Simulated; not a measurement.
Values are calculated unless marked as measured or tabulated.
Species: I XVI. Configuration: [Ar] 3d10 4s2 4p5 4d2 5p1 (not the ground configuration).

Level of theory: Dirac Kohn-Sham, OLYP, spin-unpolarised, spherical densities, point nucleus; open shells fill j = l - 1/2 first (a radial shooting solver on a logarithmic mesh with Libxc functionals).

Energy parts (hartree):
total: -7031.84688
kinetic: 7460.52896
electron-nucleus: -16582.79290
Hartree: 2261.24165
exchange-correlation: -170.82458

Orbitals (lengths in bohr, moments of r in powers of bohr; <r^-3> diverges for s and p1/2; r(max) is where P^2 peaks):
| orbital | occ. | eigenvalue (hartree) | <r^-3> | <r^4> | <1/r> | r(max) | small-component weight |
|---|---|---|---|---|---|---|---|
| 1s1/2 | 2 | -1224.914 | - | 2.644e-06 | 56.83 | 0.01754 | 3.81e-02 |
| 2s1/2 | 2 | -200.9284 | - | 0.0004478 | 13.27 | 0.09924 | 8.16e-03 |
| 2p1/2 | 2 | -189.4102 | - | 0.0002859 | 13.25 | 0.07613 | 8.18e-03 |
| 2p3/2 | 4 | -178.4268 | 5234 | 0.0003429 | 12.22 | 0.08091 | 7.77e-03 |
| 3s1/2 | 2 | -50.97584 | - | 0.01880 | 4.761 | 0.2850 | 2.44e-03 |
| 3p1/2 | 2 | -46.22842 | - | 0.01781 | 4.674 | 0.2713 | 2.39e-03 |
| 3p3/2 | 4 | -44.13002 | 1022 | 0.02043 | 4.420 | 0.2818 | 2.28e-03 |
| 3d3/2 | 4 | -35.82462 | 164.6 | 0.01623 | 4.281 | 0.2282 | 2.16e-03 |
| 3d5/2 | 6 | -35.37876 | 152.3 | 0.01694 | 4.216 | 0.2312 | 2.13e-03 |
| 4s1/2 | 2 | -18.46532 | - | 0.4037 | 2.057 | 0.6575 | 8.16e-04 |
| 4p1/2 | 2 | -16.69646 | - | 0.4530 | 1.978 | 0.6675 | 7.71e-04 |
| 4p3/2 | 3 | -16.19251 | 248.2 | 0.5031 | 1.903 | 0.6873 | 7.43e-04 |
| 4d3/2 | 2 | -13.25182 | 36.06 | 0.6304 | 1.753 | 0.7023 | 6.51e-04 |
| 4d5/2 | 0 | -13.15485 | 33.35 | 0.6487 | 1.736 | 0.7081 | 6.44e-04 |
| 5p1/2 | 1 | -8.40112 | - | 5.685 | 1.029 | 1.341 | 3.28e-04 |
| 5p3/2 | 0 | -8.22888 | 85.17 | 6.179 | 0.9992 | 1.372 | 3.18e-04 |

The highest occupied level is 5p1/2 at -228.61 eV. The configuration is held as typed, so some empty levels lie below it. The density falls to 0.001 e/bohr^3 at r = 2.34 bohr.

The calculation behind this took 0.13 s of wall time on one thread (processor not recorded).
